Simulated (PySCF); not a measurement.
C₆H₇N.
SMILES with atom numbers: `[CH:1]#[C:2][CH2:3][CH2:4][CH2:5][C:6]#[N:7]` (hydrogens: H8 on C1; H9, H10 on C3; H11, H12 on C4; H13, H14 on C5)

Structure optimised with GFN2-xTB, isolated species.

Question: What internal coordinates does the optimisation give?

Answer: 
```json
{"bond": "C1≡C2", "length (bohr)": "2.261", "order": "triple"}
{"bond": "C2–C3", "length (bohr)": "2.739", "order": "single"}
{"bond": "C3–C4", "length (bohr)": "2.897", "order": "single"}
{"bond": "C4–C5", "length (bohr)": "2.900", "order": "single"}
{"bond": "C5–C6", "length (bohr)": "2.722", "order": "single"}
{"bond": "C6≡N7", "length (bohr)": "2.160", "order": "triple"}
{"bond": "C1–H8", "length (bohr)": "1.982", "order": "single"}
{"bond": "C3–H9, C3–H10", "length (bohr)": "2.068", "order": "single"}
{"bond": "C4–H11, C4–H12", "length (bohr)": "2.064", "order": "single"}
{"bond": "C5–H13, C5–H14", "length (bohr)": "2.067", "order": "single"}
```

Bonds in one row agree within 0.02 bohr and their mean is given. Orders are formal, as drawn. A selection of angles:
```json
{"angle": "C2–C1–H8", "degrees": "178.6"}
{"angle": "C1–C2–C3", "degrees": "177.8"}
{"angle": "C2–C3–C4", "degrees": "111.2"}
{"angle": "C2–C3–H9", "degrees": "108.8"}
{"angle": "C4–C3–H9", "degrees": "109.6"}
{"angle": "H9–C3–H10", "degrees": "108.2"}
{"angle": "C3–C4–C5", "degrees": "111.4"}
{"angle": "C3–C4–H11", "degrees": "109.2"}
{"angle": "C5–C4–H11", "degrees": "109.6"}
{"angle": "H11–C4–H12", "degrees": "108.4"}
{"angle": "C4–C5–C6", "degrees": "110.8"}
{"angle": "C4–C5–H13", "degrees": "110.5"}
{"angle": "C6–C5–H13", "degrees": "108.3"}
{"angle": "C6–C5–H14", "degrees": "108.7"}
{"angle": "H13–C5–H14", "degrees": "108.8"}
{"angle": "C5–C6–N7", "degrees": "178.5"}
```

Dihedral angles: C2–C3–C4–C5 65° (synclinal); C3–C4–C5–C6 66° (synclinal). The mirror-image conformer, all signs reversed, is as good.

The 5 C–C bonds span 1.197 Å (C1≡C2, drawn triple) to 1.534 Å (C4–C5, drawn single), a spread of 0.337 Å. Of the pairs four or more bonds apart, C2···H14 is among the closest relative to their van der Waals radii: 2.64 Å, 91 % of the sum of Bondi's values.

Point group: C1 (no symmetry element, even within 0.4 Å). Not checked by GFN2-xTB frequencies. One conformer, not necessarily the lowest.

All values are computed, not measured.

Run time: the B3LYP/pcJ-1 indirect spin-spin coupling run behind this (14 atoms in its input) needed 58 s (wall time) on one thread (processor not recorded).
